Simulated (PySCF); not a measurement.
C2H8GeOSi. Atoms are numbered in the order given.

```xyz
13

C      2.6008    -0.5665    -0.4313
Si     1.1440     0.1784     0.4703
O      0.5092     1.5345    -0.3316
C     -0.8894     1.3024    -0.5859
Ge    -1.0801    -0.5811     0.1114
H      2.9664    -1.4625     0.0966
H      2.3354    -0.8508    -1.4610
H      3.4306     0.1586    -0.4769
H      1.5554     0.5016     1.8738
H     -1.1016     1.4103    -1.6637
H     -1.5085     2.0344    -0.0378
H     -1.3776    -1.6277    -0.9779
H     -2.0942    -0.7588     1.2543
```

Coordinates come from a r2SCAN-D4/def2-SVP optimisation. The structure was generated by enumeration; whether it is a known compound was not checked.

Level of theory: r2SCAN/def2-TZVP in PySCF.

ESP charges are fitted to the potential on shells at 1.4 to 2.0 van der Waals radii. Atomic charges (e):

| atom | Löwdin | meta-Löwdin | Mulliken | IAO | ESP fit |
|---|---|---|---|---|---|
| C1 | -0.46 | -0.61 | -0.45 | -0.75 | -0.80 |
| Si2 | 0.10 | 0.82 | 0.38 | 0.94 | ___ |
| O3 | 0.03 | -0.62 | -0.40 | -0.66 | -0.44 |
| C4 | -0.46 | -0.17 | -0.09 | -0.26 | ___ |
| Ge5 | 0.32 | 0.14 | 0.03 | 0.23 | ___ |
| H6 | 0.13 | 0.14 | 0.13 | 0.17 | 0.18 |
| H7 | 0.13 | 0.14 | 0.13 | 0.16 | 0.22 |
| H8 | 0.13 | 0.14 | 0.13 | 0.17 | 0.23 |
| H9 | -0.04 | -0.12 | -0.06 | -0.15 | ___ |
| H10 | 0.11 | 0.12 | 0.10 | 0.14 | 0.07 |
| H11 | 0.11 | 0.11 | 0.10 | 0.14 | 0.07 |
| H12 | -0.06 | -0.04 | -0.01 | -0.07 | 0.00 |
| H13 | -0.06 | -0.04 | 0.00 | -0.06 | 0.00 |

Fill in the missing entries. (An estimate is asked for; the answer gives what the named calculation found.)


- Si2, ESP fit: 0.72
- C4, ESP fit: 0.04
- Ge5, ESP fit: -0.14
- H9, ESP fit: -0.15
